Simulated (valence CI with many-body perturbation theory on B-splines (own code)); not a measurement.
# E1 line list for Cf¹⁷⁺

Level of theory: relativistic CI+MBPT: three valence electrons over a frozen Dirac-Fock core [Xe] 4f14 5d10, radial functions for each j: 7 s, 7 p, 7 d, 7 f, 4 g, 2 h, with the one-electron correlation potential Σ1, the two-electron term Σ2, the three-electron term Σ3, Breit, model QED; selected CI, second order for the rest, scaled by the run's own slope (own B-spline code, finite nucleus).

No measured spectrum was set against this ion. As an estimate, terms of the open shell hold to a few per cent of their energy, and close levels can change places; configurations with another count of f electrons can be misplaced by thousands of cm⁻¹.

Lines 151 to 200 of 580 in falling wavelength, among levels below 805980 cm⁻¹, chosen from the strongest by gf and those to the six lowest levels. Wavelengths and rates use the calculated energies, so an error of 5000 cm⁻¹ moves a line at 39.09 nm by 2 % and its rate by three times that or more. Electric multipoles are in the length gauge, E1 and E2 with the static RPA response of the core. Weak lines are less certain than strong ones. Lines between different terms over intervals too small for the method are left out, as are lines whose strength nearly cancels. Where a level lies close to another of its J and parity, the split of strength between their lines is uncertain. The highest levels of a list are the least certain.

Levels are named by their leading jj configuration (3d3/2^4 stands for four electrons in 3d with j = 3/2), which in mixed levels can hold well under half, so a name can repeat and another be missing. Letters in brackets count levels of one name in rising energy.

```
λ vac (nm)                           Upper                        Lower   A (s⁻¹)  S (a.u.)
     39.09       (5f7/2 6p1/2 6p3/2) J=7/2   (5f7/2 6s 6p3/2) J=9/2 [a]  2.69e+09  6.35e-01
     39.08   (5f5/2 6p1/2 6p3/2) J=3/2 [a]   (5f5/2 6s 6p3/2) J=3/2 [a]  2.45e+09  2.89e-01
     39.07       (5f7/2^2 6p3/2) J=9/2 [b]      (5f7/2 6s 6p3/2) J=11/2  1.50e+09  4.43e-01
     39.05       (5f5/2 5f7/2^2) J=5/2 [b]       (5f5/2 6s 6p1/2) J=7/2  2.63e+09  4.64e-01
     39.00   (5f5/2 5f7/2 6p1/2) J=9/2 [b]  (5f5/2 5f7/2 6s) J=11/2 [a]  1.38e+09  4.04e-01
     38.98       (5f7/2 6p1/2 6p3/2) J=3/2       (5f7/2 6s 6p3/2) J=3/2  1.50e+09  1.75e-01
     38.97   (5f5/2 5f7/2 6p1/2) J=1/2 [b]           (5f5/2^2 6s) J=1/2  2.22e+09  1.30e-01
     38.93           (5f7/2 6p1/2^2) J=7/2   (5f7/2 6s 6p1/2) J=7/2 [b]  2.85e+09  6.63e-01
     38.92       (5f5/2 5f7/2^2) J=9/2 [a]           (5f5/2^2 6s) J=9/2  2.05e+08  5.96e-02
     38.74       (5f5/2^2 5f7/2) J=7/2 [b]           (5f5/2^2 6s) J=7/2  3.96e+07  9.10e-03
     38.72      (5f7/2^2 6p1/2) J=13/2 [a]  (5f5/2 5f7/2 6s) J=11/2 [a]  3.66e+08  1.47e-01
     38.68       (5f7/2 6p1/2 6p3/2) J=3/2   (6s 6p1/2 6p3/2) J=5/2 [a]  2.62e+09  2.99e-01
     38.51   (5f5/2 6p1/2 6p3/2) J=5/2 [b]   (5f5/2 6s 6p3/2) J=3/2 [a]  1.42e+09  2.41e-01
     38.49  (5f5/2 5f7/2 6p1/2) J=11/2 [b]  (5f5/2 5f7/2 6s) J=11/2 [b]  5.70e+08  1.92e-01
     38.46       (5f7/2^2 6p3/2) J=7/2 [b]   (5f7/2 6s 6p3/2) J=9/2 [a]  1.99e+09  4.46e-01
     38.45   (5f7/2 6p1/2 6p3/2) J=5/2 [a]   (5f7/2 6s 6p3/2) J=7/2 [a]  2.47e+09  4.16e-01
     38.42          (6s 6p1/2 6p3/2) J=1/2           (6s^2 6p3/2) J=3/2  4.26e+09  2.38e-01
     38.40       (5f7/2 6p1/2 6p3/2) J=7/2   (5f7/2 6s 6p3/2) J=7/2 [a]  1.78e+09  3.98e-01
     38.39           (5f7/2 6p1/2^2) J=7/2       (5f7/2 6s 6p1/2) J=5/2  1.40e+09  3.12e-01
     38.34          (5f7/2 6s 6p1/2) J=5/2           (5f5/2 6s^2) J=5/2  2.29e+08  3.82e-02
     38.33   (5f5/2 5f7/2 6p1/2) J=9/2 [a]           (5f5/2^2 6s) J=9/2  1.23e+08  3.42e-02
     38.33   (5f5/2 6p1/2 6p3/2) J=3/2 [a]       (5f5/2 6s 6p3/2) J=5/2  1.99e+09  2.21e-01
     38.31   (5f5/2 6p1/2 6p3/2) J=3/2 [b]       (5f5/2 6s 6p3/2) J=1/2  1.56e+09  1.74e-01
     38.28       (5f7/2^2 6p3/2) J=9/2 [a]       (5f5/2 6s 6p3/2) J=9/2  7.64e+08  2.11e-01
     38.26  (5f5/2 5f7/2 6p1/2) J=11/2 [a]           (5f5/2^2 6s) J=9/2  6.48e+08  2.15e-01
     38.26       (5f7/2 6p1/2 6p3/2) J=9/2      (5f7/2 6s 6p3/2) J=11/2  4.04e+09  1.12e+00
     38.24       (5f5/2^2 5f7/2) J=3/2 [b]           (5f5/2^2 6s) J=3/2  4.32e+08  4.77e-02
     38.23   (5f5/2 5f7/2 6p3/2) J=9/2 [d]   (5f7/2 6s 6p3/2) J=9/2 [a]  8.48e+08  2.34e-01
     38.23       (5f5/2 5f7/2^2) J=5/2 [c]   (5f5/2 6s 6p1/2) J=5/2 [b]  7.27e+08  1.20e-01
     38.21   (5f7/2 6p1/2 6p3/2) J=5/2 [b]       (5f7/2 6s 6p3/2) J=3/2  8.46e+08  1.40e-01
     38.19      (6s 6p1/2 6p3/2) J=3/2 [b]           (6s^2 6p3/2) J=3/2  3.53e+09  3.89e-01
     38.18       (5f5/2 6p1/2 6p3/2) J=9/2   (5f5/2 6s 6p3/2) J=7/2 [a]  5.66e+08  1.55e-01
     38.13   (5f5/2 5f7/2 6p1/2) J=5/2 [b]       (5f5/2 6s 6p1/2) J=7/2  7.07e+08  1.16e-01
     38.12   (5f5/2 5f7/2 6p1/2) J=3/2 [b]   (5f5/2 5f7/2 6s) J=3/2 [a]  1.49e+09  1.63e-01
     38.04       (5f5/2 5f7/2^2) J=9/2 [a]           (5f5/2^2 6s) J=7/2  3.28e+07  8.91e-03
     38.01           (5f7/2 6p1/2^2) J=7/2       (5f7/2 6s 6p1/2) J=9/2  3.75e+09  8.13e-01
     37.98   (5f5/2 5f7/2 6p3/2) J=7/2 [c]   (5f5/2 6s 6p3/2) J=7/2 [a]  9.15e+08  1.98e-01
     37.94   (5f5/2 5f7/2 6p1/2) J=7/2 [a]           (5f5/2^2 6s) J=9/2  2.50e+07  5.39e-03
     37.82      (5f7/2 6s 6p1/2) J=7/2 [b]           (5f5/2 6s^2) J=5/2  2.67e+08  5.71e-02
     37.69       (5f5/2 5f7/2^2) J=9/2 [d]           (5f7/2^2 6s) J=9/2  6.39e+08  1.69e-01
     37.68   (5f5/2 6p1/2 6p3/2) J=7/2 [b]       (5f5/2 6s 6p3/2) J=9/2  3.89e+09  8.22e-01
     37.68       (5f5/2 5f7/2^2) J=7/2 [a]           (5f5/2^2 6s) J=9/2  6.56e+07  1.39e-02
     37.64       (5f5/2 5f7/2^2) J=5/2 [c]       (5f5/2 6s 6p1/2) J=3/2  1.49e+09  2.35e-01
     37.58   (5f5/2 6p1/2 6p3/2) J=5/2 [b]   (5f5/2 6s 6p3/2) J=7/2 [a]  1.10e+09  1.73e-01
     37.57   (5f5/2 5f7/2 6p3/2) J=9/2 [d]   (5f7/2 6s 6p3/2) J=7/2 [a]  5.19e+08  1.36e-01
     37.46              (5f7/2^2 6s) J=5/2           (5f5/2 6s^2) J=5/2  1.30e+08  2.03e-02
     37.31      (5f5/2 5f7/2^2) J=11/2 [a]           (5f5/2^2 6s) J=9/2  1.51e+07  4.65e-03
     37.13           (6p1/2^2 6p3/2) J=3/2   (6s 6p1/2 6p3/2) J=5/2 [b]  3.10e+09  3.13e-01
     37.12       (5f5/2 5f7/2^2) J=5/2 [a]           (5f5/2^2 6s) J=3/2  3.69e+07  5.59e-03
     37.03       (5f5/2 5f7/2^2) J=5/2 [c]       (5f5/2 6s 6p1/2) J=7/2  2.33e+09  3.51e-01
```

The calculation behind this took 95 s on one thread of Intel Xeon at 2.3 GHz. The host was shared, so the time is rough.
